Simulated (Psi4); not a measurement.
Na, charge -1, singlet (a gas-phase anion, which may not be bound at this level).

Psi4 was given this input:
```
memory 2 GB

molecule {
-1 1
  Na    0.00000000    0.00000000    0.00000000
}

set basis 6-311g**
set scf_type pk
set puream true
set d_convergence 1e-8
set dft_radial_points 99
set dft_spherical_points 590

energy('blyp')
print_variables()
```

Task: Estimate the total energy that BLYP/6-311G** run with Psi4 returns for this input.

Result: -162.2870 Eh

Task: Estimate the number of basis functions that BLYP/6-311G** returns for this input.

Result: 26

A gas-phase anion may not be bound at this level; its values then depend on the basis.
